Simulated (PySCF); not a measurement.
## How methods differ on the ionisation energy of Th(52+)

Th(52+) [Kr] 4d2 [4d3/2^2, M_J = 2] → Th(53+) [Kr] 4d1 [4d3/2^1, M_J = 3/2], as a difference of total energies. Calculation: PySCF 2.14, in an even-tempered Gaussian basis (16 s from 8 bohr⁻², ratio 2.8; 14 p from 10 bohr⁻², ratio 2.8; 9 d from 10 bohr⁻², ratio 2.8; 3 f from 38 bohr⁻², ratio 3); the two-component X2C-1e Hamiltonian. Correlated levels: [Ar] 3d10 frozen; the 90 highest virtual spinors dropped. "Screened" scales the spin-orbit matrix elements by Boettger's factors to mimic the two-electron term; Breit and QED terms are absent.

```csv
method,ionisation energy (eV)
GHF (spin-free),2984.7
GMP2 (spin-free),2984.4
GHF (screened spin-orbit),3014.4
GMP2 (screened spin-orbit),3014.4
```

Breit and QED terms and the two-electron picture change are absent.

The spin-free rows relax to the high-spin LS determinant and lack the spin-orbit shift.

The labels give the starting determinants; with spin-orbit coupling the two ends relaxed to ⟨J²⟩ = 6.00, ⟨L²⟩ = 10.20, ⟨S²⟩ = 1.67 and ⟨J²⟩ = 3.75, ⟨L²⟩ = 6.20, ⟨S²⟩ = 0.95.

For comparison: 3013 ± 4 eV (theoretical estimate listed by NIST; NIST Atomic Spectra Database, ionization energies).
